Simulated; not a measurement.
Computed with PBE-D3(BJ)/def2-SVP // B3LYP-D3(BJ)/def2-SVP run with an electronic-structure code. Isolated molecules, 0 K electronic values unless said otherwise.  In the def2 sets, heavy atoms carry core potentials.

Reference species: adamantane-like cage (HSn)3(methylSn)O6 (neutral, multiplicity 1).

```
Item             Result
-------------  --------
HOMO           -6.33 eV
HOMO–LUMO gap   3.76 eV
LUMO           -2.57 eV
```

Changed species: adamantane-like cage (HSn)3(trifluoromethylSn)O6 (Y = trifluoromethyl; the reference has Y = methyl).

Task: What does the change do to the HOMO, HOMO–LUMO gap and LUMO?

Result: the HOMO falls by 0.31 eV, to -6.64 eV; the HOMO–LUMO gap falls by 0.10 eV, to 3.66 eV; the LUMO falls by 0.41 eV, to -2.98 eV.
